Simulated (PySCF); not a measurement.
Spectra and structures to be paired. Computed with TDDFT PBE0/def2-SVPD, vertical, gas phase, core orbitals frozen in the response (PySCF 2.14.0, density-fitted response routines). Geometries: GFN2-xTB; one conformer of each isolated species. Triplets are in the Tamm–Dancoff approximation.

A. `FC(F)(F)C(F)(F)CC=S`
B. `C#C[C@H]1CCNC1=O`
C. `c1nocc1C1CC1`
D. `COc1cccnc1`
E. `C=NC1=COC=CC1`

Lowest singlet levels (six at most, fewer where fewer were computed) with oscillator strengths:

1. 256 nm (f 0.003); 241 nm (f 0.070); 225 nm (f 0.000); 205 nm (f 0.103); 189 nm (f 0.010); 177 nm (f 0.359); T1 4.00 eV
2. 210 nm (f 0.055); 198 nm (f 0.006); 183 nm (f 0.015); 178 nm (f 0.002); 177 nm (f 0.005); 168 nm (f 0.000); T1 4.00 eV
3. 322 nm (f 0.093); 261 nm (f 0.013); 231 nm (f 0.006); 218 nm (f 0.004); 210 nm (f 0.044); 198 nm (f 0.003); T1 2.81 eV
4. 521 nm (f 0.000); 206 nm (f 0.244); 193 nm (f 0.052); 191 nm (f 0.018); 180 nm (f 0.045); 175 nm (f 0.006); T1 1.83 eV
5. 222 nm (f 0.009); 192 nm (f 0.002); 188 nm (f 0.001); 183 nm (f 0.002); 182 nm (f 0.013); 180 nm (f 0.024); T1 5.03 eV

Question: Match each spectrum to its molecule.

Answer: 1 = D, 2 = C, 3 = E, 4 = A, 5 = B.
- A: S1 at 2.38 eV, HOMO→LUMO (100%); S1 has the pattern of n→π* at C=S; HOMO -7.08 and LUMO -2.86 eV.
- B: S1 at 5.59 eV, HOMO→LUMO (81%); Löwdin shares by element: HOMO oxygen 48%, carbon 30% or more (atoms not listed hold the other 22%); LUMO carbon 34% or more, oxygen 17%, nitrogen 12% (atoms not listed hold the other 37%); HOMO -7.23 and LUMO 0.22 eV.
- C: S1 at 5.89 eV, HOMO→LUMO (94%); Löwdin shares by element: HOMO carbon 55% or more, nitrogen 13% (atoms not listed hold the other 32%); LUMO carbon 36% or more, nitrogen 22%, oxygen 18% (atoms not listed hold the other 25%); HOMO -7.11 and LUMO -0.49 eV.
- D: S1 at 4.84 eV, HOMO-1→LUMO (99%); Löwdin shares by element: HOMO carbon 47% or more, oxygen 23% (atoms not listed hold the other 30%); LUMO carbon 52% or more, nitrogen 22% (atoms not listed hold the other 26%); HOMO -6.87 and LUMO -0.78 eV; point group Cs, 1 of its 6 listed states under f = 0.0005.
- E: S1 at 3.86 eV, HOMO→LUMO (93%); Löwdin shares by element: HOMO carbon 42% or more, oxygen 20% (atoms not listed hold the other 38%); LUMO carbon 50% or more, nitrogen 25% (atoms not listed hold the other 25%); HOMO -6.00 and LUMO -1.12 eV.

Time and hardware: 5 timed runs behind this (TDDFT PBE0/def2-SVPD; inputs of 13 to 15 atoms) took 29 to 55 s of wall time each (median 39 s), on one thread of various Arm Neoverse and Intel Xeon processors. The hosts were shared, so the times are rough.
